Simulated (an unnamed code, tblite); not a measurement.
Series W(S)2X2: vertical triplet (eV) at several levels, gas phase, relaxed structures; the unnamed code, xTB through tblite. Core potentials for W in the def2 sets, no spin–orbit coupling. xTB has no spin-polarisation term. Names give formal oxidation states. The structures are stationary points that may keep the symmetry of their start. Remarks come from the PBE and PBE0 runs and from stability tests at other levels; not every state was tested. HOMO above LUMO (over both spins in singlets and doublets, within one spin in higher multiplets; at PBE or PBE0), or a gap under 0.15 eV within one spin, warns that the state may not be the lowest or that an electron is smeared out.

```
                species    state            geometry  GFN1-xTB  GFN2-xTB  PBE-D4/def2-TZVP  r2SCAN-D4/def2-TZVP  PBE0-D4/def2-TZVP                                                                                remarks
                  WS2F2  singlet     PBE-D4/def2-SVP      3.19      2.40              2.48                 2.39               2.25                                                                                      –
     WS2(OH)2 (WS2O2H2)  singlet  r2SCAN-D4/def2-SVP      3.37      2.53              2.74                 2.72               2.57                                                                                      –
    WS2(SMe)2 (C2H6S4W)  singlet     PBE-D4/def2-SVP      2.70      1.82              2.40                 2.42               2.39  restricted SCF unstable in HF, gap within one spin near zero at PBE or PBE0 (triplet)
WS2(NMe2)2 (C4H12N2S2W)  singlet     PBE-D4/def2-SVP      2.66      2.02              2.35                 2.35               2.38                                                                                      –
```

Q: Estimate the rows for WS2(NH2)2 (WS2N2H4) (singlet, PBE-D4/def2-SVP geometry); WS2(OMe)2 (C2H6O2S2W) (singlet, PBE-D4/def2-SVP geometry).

A: 
| species | state | geometry | GFN1-xTB | GFN2-xTB | PBE-D4/def2-TZVP | r2SCAN-D4/def2-TZVP | PBE0-D4/def2-TZVP | remarks |
| --- | --- | --- | --- | --- | --- | --- | --- | --- |
| WS2(NH2)2 (WS2N2H4) | singlet | PBE-D4/def2-SVP | 2.96 | 2.30 | 2.62 | 2.62 | 2.51 | gap within one spin near zero at PBE or PBE0 (triplet) |
| WS2(OMe)2 (C2H6O2S2W) | singlet | PBE-D4/def2-SVP | 3.28 | 2.58 | 2.51 | 2.45 | 2.32 | – |

Over the 6 species that have every level, the mean is 3.03 at GFN1-xTB, 2.27 at GFN2-xTB, 2.52 at PBE-D4/def2-TZVP, 2.49 at r2SCAN-D4/def2-TZVP, 2.40 at PBE0-D4/def2-TZVP.

Time and hardware: 105 timed runs behind this (inputs of 5 to 21 atoms), on 1 to 4 threads of various AMD EPYC, Arm Neoverse and Intel Xeon processors, plus one NVIDIA H100 GPU for 19 of the runs. For example: r2SCAN-D4/def2-TZVP single point in the unnamed code (15 runs, 5 to 21 atoms), 4.4 to 39 s each on 2 to 4 threads, plus one NVIDIA H100 GPU for 4 of the runs; PBE0-D4/def2-TZVP single point in the unnamed code (19 runs, 5 to 21 atoms), 3.7 to 34 s each on 2 to 4 threads, plus one NVIDIA H100 GPU for 7 of the runs; r2SCAN-D4/def2-SVP relaxation in the unnamed code (7 atoms), 95 s on 4 threads. The hosts and some GPUs were shared, and the unnamed code was a development build.
